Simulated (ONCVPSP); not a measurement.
# rubidium: excitation energies, all-electron against ONCV

rubidium (Rb), optimised norm-conserving Vanderbilt (ONCV), made with ONCVPSP 4.0.1 (LDA (Perdew-Wang 92), scalar-relativistic). Core [Ar] 3d10, reference 4s2 4p6 4d0.5 5s0.5. Waves: 4s+5s: rc 2.00 bohr, ncon 3, nbas 6, qcut 6.7 1/bohr, 2 projectors; 4p: rc 2.25 bohr, ncon 4, nbas 7, qcut 7.2 1/bohr, 1 projector; 4d: rc 4.00 bohr, ncon 4, nbas 9, qcut 2.8 1/bohr, 2 projectors, debl 3.9 Ha. Local part: polynomial inside 1.85 bohr (lpopt 4, dvloc0 0 Ha). Core correction: none.

Energies are relative to the spin-unpolarised reference configuration 4s2 4p6 4d0.5 5s0.5; without spin polarisation the order of configurations can differ from experiment. Not all tests gave a result: 1 of 4 tests not solved or not reliable.

```json
{"valence configuration": "4s2 4p6 4d0 5s0", "charge": "+1", "ΔE all-electron (eV)": "3.119", "error AE − PS (meV)": "+1.8"}
{"valence configuration": "4s2 4p6 4d0 5s0.5", "charge": "+0.5", "ΔE all-electron (eV)": "0.502", "error AE − PS (meV)": "+0.9"}
{"valence configuration": "4s2 4p6 4d1 5s0", "charge": "0", "ΔE all-electron (eV)": "1.159", "error AE − PS (meV)": "-0.1"}
```

The ONCVPSP run behind this took 4.5 s (wall time) on one thread (processor not recorded).
